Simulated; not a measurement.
Start from `IC1CO1` and change one atom or group to get `[SiH3]SC1CO1`.

PBE0-D4/def2-TZVP geometries, multiplicity 1. Each molecule was computed in one conformer, which needn't be the lowest.

Elements past krypton have def2 core potentials.

| property | `IC1CO1` |
| --- | --- |
| size of the dipole moment (ωB97M-V/def2-TZVPP) / D | 2.03 |
| HOMO–LUMO gap (ωB97M-V/def2-TZVPP) / eV | 10.65 |
| HOMO energy (B3LYP/def2-TZVPP) / eV | -7.20 |
| size of the dipole moment (PBE/def2-TZVPP) / D | 1.97 |
| HOMO–LUMO gap (PBE0/def2-TZVPP) / eV | 6.51 |
| HOMO–LUMO gap (PBE/def2-TZVPP) / eV | 4.44 |

Q: Give the same properties after the change, and the shifts. (Estimate.)

A: The calculation gave: 
```csv
property,`[SiH3]SC1CO1`,shift
size of the dipole moment (ωB97M-V/def2-TZVPP) / D,1.31,-0.72
HOMO–LUMO gap (ωB97M-V/def2-TZVPP) / eV,11.43,0.78
HOMO energy (B3LYP/def2-TZVPP) / eV,-7.11,0.09
size of the dipole moment (PBE/def2-TZVPP) / D,1.26,-0.71
HOMO–LUMO gap (PBE0/def2-TZVPP) / eV,7.48,0.97
HOMO–LUMO gap (PBE/def2-TZVPP) / eV,5.37,0.93
```

With PBE0 the HOMO rises by 0.08 eV and the LUMO rises by 1.05 eV, so the gap widens by about 0.97 eV. PBE moves the HOMO by 0.12 eV and ωB97M-V by 0.05 eV. Dipoles are sizes alone; their direction can turn.

B3LYP here is the variant with VWN-RPA as its local correlation; programs differ in this.

Spin–orbit coupling is left out; it splits and shifts lone-pair levels of the heavy atoms by tenths of an eV.

Positive LUMOs are unbound, so they and the gaps depend on the basis.

Wall times of runs on species here (7 to 11 atoms): PBE0-D4/def2-TZVPP single point (2 runs), 1.1 to 3.4 s each on 2 to 4 threads; wB97M-V/def2-TZVPP single point (2 runs), 3.7 to 14 s each on 2 to 4 threads; B97M-V/def2-TZVPP single point, 12 s on 2 threads; PBE0-D4/def2-TZVP relaxation (2 runs), 16 to 31 s each on 2 to 4 threads; PBE0-D4/def2-TZVP vibrational analysis, 2 min on 2 threads. They ran on AMD EPYC 9R45 or Arm Neoverse V1. The hosts were shared with other jobs. The program was a development build.
